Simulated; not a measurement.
The rubidium ion Rb2+, 35 electrons, occupied as [Ar] 3d9 4s2 4p5 4d1 (not the ground configuration). Calculated with a radial shooting solver on a logarithmic mesh with Libxc functionals: scalar-relativistic Kohn-Sham, LDA (Slater exchange, Perdew-Wang correlation), spin-unpolarised, spherical densities, finite nucleus; Fermi nuclear charge, rms radius 4.2036 fm.

Local quantities along the radius. ELF = 1/(1 + alpha^2) is the electron localisation function; alpha = (tau - tau_W)/tau_unif compares the Pauli kinetic energy density with that of the uniform gas. tau is taken from the large components.

| r (bohr) | ELF | alpha |
|---|---|---|
| 0.001777 | 1.000 | 0.02022 |
| 0.002052 | 1.000 | 0.02038 |
| 0.002351 | 1.000 | 0.02067 |
| 0.002693 | 1.000 | 0.02111 |
| 0.003086 | 1.000 | 0.02170 |
| 0.003563 | 0.999 | 0.02255 |
| 0.004083 | 0.999 | 0.02358 |
| 0.004677 | 0.999 | 0.02489 |
| 0.005359 | 0.999 | 0.02655 |
| 0.006139 | 0.999 | 0.02866 |
| 0.00709 | 0.999 | 0.03151 |
| 0.008123 | 0.999 | 0.03499 |
| 0.009307 | 0.998 | 0.03950 |
| 0.01066 | 0.998 | 0.04543 |
| 0.01231 | 0.997 | 0.05389 |
| 0.01411 | 0.996 | 0.06489 |
| 0.01616 | 0.994 | 0.08022 |
| 0.01852 | 0.990 | 0.1021 |
| 0.02122 | 0.982 | 0.1343 |
| 0.0245 | 0.967 | 0.1860 |
| 0.02807 | 0.936 | 0.2620 |
| 0.03216 | 0.874 | 0.3799 |
| 0.03685 | 0.761 | 0.5600 |
| 0.04255 | 0.588 | 0.8369 |
| 0.04875 | 0.426 | 1.160 |
| 0.05585 | 0.326 | 1.439 |
| 0.06399 | 0.302 | 1.519 |
| 0.07331 | 0.356 | 1.346 |
| 0.08467 | 0.484 | 1.033 |
| 0.097 | 0.626 | 0.7731 |
| 0.1111 | 0.731 | 0.6060 |
| 0.1273 | 0.781 | 0.5298 |
| 0.147 | 0.771 | 0.5450 |
| 0.1685 | 0.686 | 0.6773 |
| 0.193 | 0.508 | 0.9836 |
| 0.2211 | 0.323 | 1.447 |
| 0.2533 | 0.253 | 1.716 |
| 0.2926 | 0.331 | 1.422 |
| 0.3352 | 0.515 | 0.9703 |
| 0.384 | 0.682 | 0.6821 |
| 0.44 | 0.764 | 0.5562 |
| 0.5081 | 0.772 | 0.5429 |
| 0.5822 | 0.709 | 0.6407 |
| 0.667 | 0.545 | 0.9131 |
| 0.7641 | 0.317 | 1.468 |
| 0.8755 | 0.193 | 2.042 |
| 1.011 | 0.245 | 1.756 |
| 1.158 | 0.477 | 1.046 |
| 1.327 | 0.706 | 0.6451 |
| 1.52 | 0.782 | 0.5284 |
| 1.756 | 0.746 | 0.5830 |
| 2.012 | 0.616 | 0.7889 |
| 2.305 | 0.396 | 1.236 |
| 2.641 | 0.179 | 2.142 |
| 3.025 | 0.063 | 3.865 |
| 3.494 | 0.020 | 7.010 |
| 4.003 | 0.007 | 11.60 |
| 4.586 | 0.003 | 18.85 |
| 5.254 | 0.001 | 32.45 |
| 6.068 | 0.000 | 65.94 |
| 6.952 | 0.000 | 152.2 |
| 7.964 | 0.000 | 423.5 |

On this mesh the ELF has minima near r = 0.064, 0.25, 0.88 bohr, which separate the shells, and maxima near 0.13 (0.78), 0.51 (0.77), 1.5 (0.78).

Timing: the run behind this took 0.11 s on one thread of Arm Neoverse N1. The host was shared with other jobs, which can slow a run.
